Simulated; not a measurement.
The sulfur ion S2+, configuration [He] 2s2 2p5.75 3s2 3p2 4p0.25 (fractional occupations, a model configuration).

All-electron calculation, non-relativistic Kohn-Sham, BLYP, spin-polarised, spherical densities, point nucleus; open shells are filled with parallel spins first. Program: a radial shooting solver on a logarithmic mesh with Libxc functionals.

Energy parts (eV):
part                      energy
total                 -10756.229
kinetic                10744.397
electron-nucleus      -25178.339
Hartree                 4347.563
exchange-correlation    -669.851

Orbitals (lengths in bohr, moments of r in powers of bohr; <r^-3> diverges for s and p1/2):
orbital  occ.  eigenvalue (eV)    <r^2>      <r^4>  <r^-3>      <r>
1s up       1        -2436.878  0.01273  0.0004171       -  0.09729
1s down     1        -2436.010  0.01272  0.0004166       -  0.09726
2s up       1        -244.0368   0.2717     0.1335       -   0.4780
2s down     1        -242.8053   0.2719     0.1335       -   0.4784
2p up       3        -190.9662   0.2395     0.1231   82.18   0.4381
2p down  2.75        -189.4786   0.2401     0.1232   81.88   0.4388
3s up       1         -42.6241    2.718      11.69       -    1.540
3s down     1         -39.9990    2.785      12.50       -    1.555
3p up       2         -31.0354    3.354      18.73   8.180    1.698
3p down     0         -28.5835    3.535      21.28   7.958    1.738
4p up    0.25         -10.1392    22.45      736.4   1.508    4.459

The highest occupied level is 4p up at -10.139 eV. The configuration is held as typed, so some empty levels lie below it. Virial ratio -V/T = 2.00110. The density falls to 0.001 e/bohr^3 at r = 3.51 bohr. Spin moment in Bohr magnetons: 2.5. The spin density at the nucleus is -0.1330 e/bohr^3 (1s -0.5512, 2s 0.3701, 3s 0.0481), a Fermi contact field of -6.97 T. The electron density at the nucleus is 2683 e/bohr^3. Summed over all electrons, <r^2> = 19.77 bohr^2, which gives a Langevin (diamagnetic) susceptibility term of -15.7 x 10^-6 cm^3/mol.

Run time: the calculation behind this took 0.14 s of wall time on one thread (processor not recorded).
